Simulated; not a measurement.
All-electron atom: Ac IV in [Rn].

Method: Dirac Kohn-Sham, PBE, spin-unpolarised, spherical densities, finite nucleus; Fermi nuclear charge, rms radius 5.6697 fm; computed with a radial shooting solver on a logarithmic mesh with Libxc functionals.

Energy parts (Ry):
total: -51544.3891
kinetic: 62001.1529
electron-nucleus: -131879.0425
Hartree: 19233.0510
exchange-correlation: -899.5504

Orbitals (lengths in bohr, moments of r in powers of bohr; r(max) is where P^2 peaks):
[
 {"orbital": "1s1/2", "occ.": "2", "eigenvalue (Ry)": "-7848.109", "r(max)": "0.008617", "<1/r>": "115.6", "<r>": "0.01434"},
 {"orbital": "2s1/2", "occ.": "2", "eigenvalue (Ry)": "-1448.731", "r(max)": "0.05105", "<1/r>": "29.03", "<r>": "0.05946"},
 {"orbital": "2p1/2", "occ.": "2", "eigenvalue (Ry)": "-1396.633", "r(max)": "0.03672", "<1/r>": "29.00", "<r>": "0.04833"},
 {"orbital": "2p3/2", "occ.": "4", "eigenvalue (Ry)": "-1157.801", "r(max)": "0.04527", "<1/r>": "21.93", "<r>": "0.05815"},
 {"orbital": "3s1/2", "occ.": "2", "eigenvalue (Ry)": "-362.4101", "r(max)": "0.1439", "<1/r>": "10.60", "<r>": "0.1547"},
 {"orbital": "3p1/2", "occ.": "2", "eigenvalue (Ry)": "-338.4950", "r(max)": "0.1334", "<1/r>": "10.51", "<r>": "0.1455"},
 {"orbital": "3p3/2", "occ.": "4", "eigenvalue (Ry)": "-283.9628", "r(max)": "0.1504", "<1/r>": "8.649", "<r>": "0.1632"},
 {"orbital": "3d3/2", "occ.": "4", "eigenvalue (Ry)": "-245.2039", "r(max)": "0.1160", "<1/r>": "8.552", "<r>": "0.1410"},
 {"orbital": "3d5/2", "occ.": "6", "eigenvalue (Ry)": "-233.9514", "r(max)": "0.1206", "<1/r>": "8.163", "<r>": "0.1463"},
 {"orbital": "4s1/2", "occ.": "2", "eigenvalue (Ry)": "-91.23384", "r(max)": "0.3210", "<1/r>": "4.534", "<r>": "0.3376"},
 {"orbital": "4p1/2", "occ.": "2", "eigenvalue (Ry)": "-80.52348", "r(max)": "0.3172", "<1/r>": "4.426", "<r>": "0.3365"},
 {"orbital": "4p3/2", "occ.": "4", "eigenvalue (Ry)": "-66.55509", "r(max)": "0.3507", "<1/r>": "3.785", "<r>": "0.3724"},
 {"orbital": "4d3/2", "occ.": "4", "eigenvalue (Ry)": "-49.24874", "r(max)": "0.3393", "<1/r>": "3.600", "<r>": "0.3710"},
 {"orbital": "4d5/2", "occ.": "6", "eigenvalue (Ry)": "-46.65853", "r(max)": "0.3491", "<1/r>": "3.464", "<r>": "0.3819"},
 {"orbital": "4f5/2", "occ.": "6", "eigenvalue (Ry)": "-23.98253", "r(max)": "0.3000", "<1/r>": "3.180", "<r>": "0.3761"},
 {"orbital": "4f7/2", "occ.": "8", "eigenvalue (Ry)": "-23.33014", "r(max)": "0.3043", "<1/r>": "3.129", "<r>": "0.3816"},
 {"orbital": "5s1/2", "occ.": "2", "eigenvalue (Ry)": "-20.81030", "r(max)": "0.6753", "<1/r>": "1.980", "<r>": "0.7151"},
 {"orbital": "5p1/2", "occ.": "2", "eigenvalue (Ry)": "-16.77262", "r(max)": "0.6978", "<1/r>": "1.868", "<r>": "0.7479"},
 {"orbital": "5p3/2", "occ.": "4", "eigenvalue (Ry)": "-13.63919", "r(max)": "0.7698", "<1/r>": "1.634", "<r>": "0.8278"},
 {"orbital": "5d3/2", "occ.": "4", "eigenvalue (Ry)": "-7.73301", "r(max)": "0.8437", "<1/r>": "1.403", "<r>": "0.9442"},
 {"orbital": "5d5/2", "occ.": "6", "eigenvalue (Ry)": "-7.27877", "r(max)": "0.8682", "<1/r>": "1.354", "<r>": "0.9737"},
 {"orbital": "6s1/2", "occ.": "2", "eigenvalue (Ry)": "-4.54334", "r(max)": "1.464", "<1/r>": "0.8299", "<r>": "1.592"},
 {"orbital": "6p1/2", "occ.": "2", "eigenvalue (Ry)": "-3.40804", "r(max)": "1.607", "<1/r>": "0.7350", "<r>": "1.778"},
 {"orbital": "6p3/2", "occ.": "4", "eigenvalue (Ry)": "-2.89092", "r(max)": "1.791", "<1/r>": "0.6470", "<r>": "1.984"}
]

The highest occupied level is 6p3/2 at -39.333 eV. For comparison, the ionisation energy in NIST's Atomic Spectra Database is 45 eV (semi-empirical). In exact Kohn-Sham theory the highest level is minus the ionisation energy, but local and semilocal functionals leave it too shallow, through self-interaction and a potential that decays too fast; potentials with the right tail come closer. The density falls to 0.001 e/bohr^3 at r = 3.70 bohr. Summed over all electrons, <r^2> = 52.00 bohr^2, which gives a Langevin (diamagnetic) susceptibility term of -41.2 x 10^-6 cm^3/mol.

The run behind this took 0.19 s on one thread (processor not recorded).
